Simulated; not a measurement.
Input: A basis named .json is the Basis Set Exchange file of that set.

Input:
```yaml
crystal:
  periodic: [false, false, false]
  atoms:
    - {symbol: Bi, position_ang: [0.20241205, 0.09192565, 0.07165577]}
    - {symbol: F, position_ang: [-1.09530629, 0.66388195, -1.26837122]}
    - {symbol: F, position_ang: [-0.77138265, -1.51164069, 0.60754579]}
basis:
  gaussian:
    orbitals: def2-TZVPPD.json
    fitting: {mean_field: def2-universal-jkfit, correlation: def2-TZVPPD-RIFIT.json}
total_charge: 2
magnetization: {spin_polarized: true, initial_magnetization: 1}
correlation: {method: mp2, electrons: outside_noble_gas}
```

Task: Which total energy does the run end on?

Result: -412.11612 Eh (RI-MP2/def2-TZVPPD). The basis has 136 functions.
